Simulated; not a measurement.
Stretching the Al1–Br4 bond in AlBrFH (SMILES [F][AlH][Br]) (multiplicity 1 held, fragments rigid). Energies count from the point at 2.246 Å.
Geometry at that point (charge 0, multiplicity 1):
```xyz
4

Al     0.14259    -1.02186     0.68600
H     -0.74582    -2.28638     0.87331
F      1.56773    -0.90211     1.50145
Br    -0.43478     0.67684    -0.66584
```

```json
[
 {"level": "R-HF/def2-SVP", "energy at R = 7.189 Å (kJ/mol)": "690.0", "cost": "-"},
 {"level": "U-HF/def2-SVP", "energy at R = 7.189 Å (kJ/mol)": "354.2", "cost": "-"},
 {"level": "R-MP2/def2-SVP", "energy at R = 7.189 Å (kJ/mol)": "503.5", "cost": "-"},
 {"level": "U-MP2/def2-SVP", "energy at R = 7.189 Å (kJ/mol)": "440.2", "cost": "-"},
 {"level": "R-SCS-MP2/def2-SVP", "energy at R = 7.189 Å (kJ/mol)": "466.6", "cost": "-"},
 {"level": "U-SCS-MP2/def2-SVP", "energy at R = 7.189 Å (kJ/mol)": "432.7", "cost": "-"},
 {"level": "R-CCSD/def2-SVP", "energy at R = 7.189 Å (kJ/mol)": "496.3", "cost": "-"},
 {"level": "U-CCSD/def2-SVP", "energy at R = 7.189 Å (kJ/mol)": "424.6", "cost": "-"},
 {"level": "R-CCSD(T)/def2-SVP", "energy at R = 7.189 Å (kJ/mol)": "259.6", "cost": "-"},
 {"level": "U-CCSD(T)/def2-SVP", "energy at R = 7.189 Å (kJ/mol)": "429.3", "cost": "-"},
 {"level": "R-CCSDT/def2-SVP", "energy at R = 7.189 Å (kJ/mol)": "432.7", "cost": "-"},
 {"level": "R-CCSDT(Q)/def2-SVP", "energy at R = 7.189 Å (kJ/mol)": "415.1", "cost": "-"},
 {"level": "CASSCF(6,4)/def2-SVP", "energy at R = 7.189 Å (kJ/mol)": "391.3", "cost": "-"},
 {"level": "SC-NEVPT2 on CASSCF(6,4)/def2-SVP", "energy at R = 7.189 Å (kJ/mol)": "438.2", "cost": "×1"},
 {"level": "FIC-NEVPT4(SD) on CASSCF(6,4)/def2-SVP", "energy at R = 7.189 Å (kJ/mol)": "432.2", "cost": "×1"},
 {"level": "FIC-MRCISD on CASSCF(6,4)/def2-SVP", "energy at R = 7.189 Å (kJ/mol)": "422.8", "cost": "-"},
 {"level": "FIC-MRCISD+Q on CASSCF(6,4)/def2-SVP", "energy at R = 7.189 Å (kJ/mol)": "428.8", "cost": "×1"}
]
```

The rows run from 259.6 (R-CCSD(T)/def2-SVP) to 690.0 kJ/mol (R-HF/def2-SVP). At this stretch the closed-shell reference breaks down, so R-CCSD (496.3) ends too high and R-CCSD(T) (259.6) falls far too low: both are failures of the method, not the bond's true energy (U-CCSD(T) gives 429.3, FIC-MRCISD+Q 428.8). In def2-SVP the value moves U-HF 354.2, U-MP2 440.2, U-CCSD 424.6, U-CCSD(T) 429.3, a shift of 75.0 from U-HF to U-CCSD(T).

R- and RO- levels are restricted; in cc, def2 and unpolarised 6-31G sets they are followed outwards from rest. U- levels take the lowest unrestricted solution at each point, which mixes spins at long bonds. Active spaces are followed from a long bond inwards. Levels need not reach the same state.

Cores are frozen in the correlated methods. Filled d and f shells under p-block atoms count as core.

Doubts at one or more of the structures used: a restricted determinant that unrestricted orbitals would lower (R-HF/def2-SVP, R-MP2/def2-SVP, R-SCS-MP2/def2-SVP, R-CCSD/def2-SVP, R-CCSD(T)/def2-SVP, R-CCSDT/def2-SVP, R-CCSDT(Q)/def2-SVP); a spin-contaminated determinant (U-HF/def2-SVP, U-MP2/def2-SVP, U-SCS-MP2/def2-SVP, U-CCSD/def2-SVP, U-CCSD(T)/def2-SVP); other coupled-cluster roots lie near (R-CCSD/def2-SVP, R-CCSD(T)/def2-SVP, R-CCSDT/def2-SVP, R-CCSDT(Q)/def2-SVP); T1 above 0.05 (R-CCSD/def2-SVP, R-CCSD(T)/def2-SVP, R-CCSDT/def2-SVP, R-CCSDT(Q)/def2-SVP); active orbitals that take no part (CASSCF(6,4)/def2-SVP, SC-NEVPT2 on CASSCF(6,4)/def2-SVP, FIC-NEVPT4(SD) on CASSCF(6,4)/def2-SVP, FIC-MRCISD on CASSCF(6,4)/def2-SVP, FIC-MRCISD+Q on CASSCF(6,4)/def2-SVP).

Run with an electronic-structure code (Gaussian orbitals). Values without a source in brackets are computed.

Costs are rough ratios of core time to FIC-NEVPT4(SD) on CASSCF(6,4)/def2-SVP (about 5 s over the structures, on one shared machine); a dash marks a level with no comparable run of its own.

The program is a code for electronic structure.
